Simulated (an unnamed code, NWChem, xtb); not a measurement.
## Ligand exchange: HF + Si(CH3)(SiH3)F2 → SiH4 + Si(CH3)F3

Gas-phase species: HF (hydrogen fluoride), singlet; Si(CH3)(SiH3)F2, singlet; SiH4 (silane) `[SiH4]`, singlet; Si(CH3)F3 (methyltrifluorosilane), singlet. The partners trade F for SiH3: H–F and Si–SiH3 bonds give way to H–SiH3 and Si–F.

Shapes, held fixed at every level: PBE0-D4/def2-TZVP. Programs: unnamed code, NWChem 7.3.0, xtb 6.7.1. The zero-point and thermal change to 298 K, harmonic and unscaled (PBE0-D4/def2-TZVP), is -3.5 kJ/mol.

```json
{"level": "GFN1-xTB", "kind": "semi-empirical", "ΔH(298 K) (kJ/mol)": "-247.6", "less CCSD(T)/CBS estimate": "-70.9"}
{"level": "HF/def2-SVP", "kind": "Hartree–Fock", "ΔH(298 K) (kJ/mol)": "-194.0", "less CCSD(T)/CBS estimate": "-17.3"}
{"level": "HF/def2-TZVPP", "kind": "Hartree–Fock", "ΔH(298 K) (kJ/mol)": "-210.1", "less CCSD(T)/CBS estimate": "-33.4"}
{"level": "B3LYP/6-31G* (spherical functions)", "kind": "global hybrid", "ΔH(298 K) (kJ/mol)": "-213.3", "less CCSD(T)/CBS estimate": "-36.6"}
{"level": "B3LYP-D4/def2-TZVPP", "kind": "global hybrid", "ΔH(298 K) (kJ/mol)": "-175.8", "less CCSD(T)/CBS estimate": "+0.9"}
{"level": "BHLYP-D4/def2-TZVPP", "kind": "global hybrid", "ΔH(298 K) (kJ/mol)": "-186.8", "less CCSD(T)/CBS estimate": "-10.1"}
{"level": "wB97X-V/def2-TZVPP", "kind": "range-separated hybrid", "ΔH(298 K) (kJ/mol)": "-176.9", "less CCSD(T)/CBS estimate": "-0.2"}
{"level": "CCSD/def2-TZVPP", "kind": "coupled cluster or CI", "ΔH(298 K) (kJ/mol)": "-185.1", "less CCSD(T)/CBS estimate": "-8.4"}
{"level": "CCSD(T)/CBS estimate", "kind": "coupled cluster or CI", "ΔH(298 K) (kJ/mol)": "-176.7", "less CCSD(T)/CBS estimate": "0.0"}
```

The highest level, CCSD(T)/CBS estimate, gives ΔH(298 K) = -176.7 kJ/mol; the levels span -247.6 to -175.8. GFN1-xTB strays far from the other rows. The column of differences is taken from that level and isn't an error. No measured value is set beside it here. The CBS estimate extrapolates MP2 from def2-TZVPP and def2-QZVPP and adds CCSD(T) − MP2 in the triple-zeta set, cores frozen.

Cost: PBE0-D4/def2-TZVP vibrational analysis in the unnamed code (4 runs, 2 to 11 atoms), 1.2 s to 2.3 min each on 2 to 4 threads. The times give a sense of scale. Some hosts were shared with other jobs. The unnamed code was a development build.
